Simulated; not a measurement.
The actinium ion Ac4+, 85 electrons, occupied as [Hg] 6p4 5f1 (not the ground configuration). Method: Dirac Kohn-Sham, PBEsol, spin-unpolarised, spherical densities, finite nucleus; open shells fill j = l - 1/2 first; Fermi nuclear charge, rms radius 5.6697 fm; computed with a radial shooting solver on a logarithmic mesh with Libxc functionals.

Unscreened Slater integrals over Kohn-Sham orbitals (cm^-1). Large and small components are both included. Empty in this configuration: 5f7/2.

| integral | value |
|---|---|
| F0(5f5/2,5f5/2) | 124260 |
| F2(5f5/2,5f5/2) | 61610 |
| F4(5f5/2,5f5/2) | 39805 |
| F0(5f5/2,6p3/2) | 109520 |
| F2(5f5/2,6p3/2) | 52554 |
| G2(5f5/2,6p3/2) | 39477 |
| G4(5f5/2,6p3/2) | 28652 |
| F0(5f5/2,6p1/2) | 116900 |
| G2(5f5/2,6p1/2) | 47426 |
| F0(5f5/2,6s1/2) | 123900 |
| G3(5f5/2,6s1/2) | 43925 |
| F0(5f5/2,5f7/2) | 123100 |
| F2(5f5/2,5f7/2) | 61033 |
| F4(5f5/2,5f7/2) | 39425 |
| G2(5f5/2,5f7/2) | 60989 |
| G4(5f5/2,5f7/2) | 39402 |
| G6(5f5/2,5f7/2) | 28733 |
| F0(6p3/2,6p3/2) | 101660 |
| F2(6p3/2,6p3/2) | 56151 |
| F0(6p3/2,6p1/2) | 106550 |
| G2(6p3/2,6p1/2) | 56210 |
| F0(6p3/2,6s1/2) | 110830 |
| G1(6p3/2,6s1/2) | 67372 |
| F0(6p3/2,5f7/2) | 108830 |
| F2(6p3/2,5f7/2) | 52667 |
| G2(6p3/2,5f7/2) | 40203 |
| G4(6p3/2,5f7/2) | 29081 |
| F0(6p1/2,6p1/2) | 112650 |
| F0(6p1/2,6s1/2) | 118110 |
| G1(6p1/2,6s1/2) | 81276 |
| F0(6p1/2,5f7/2) | 116030 |
| G4(6p1/2,5f7/2) | 34013 |
| F0(6s1/2,6s1/2) | 124780 |
| F0(6s1/2,5f7/2) | 122840 |
| G3(6s1/2,5f7/2) | 44009 |
| F0(5f7/2,5f7/2) | 121970 |
| F2(5f7/2,5f7/2) | 60500 |
| F4(5f7/2,5f7/2) | 39081 |
| F6(5f7/2,5f7/2) | 28497 |

The calculation behind this took 0.26 s on one thread (processor not recorded).
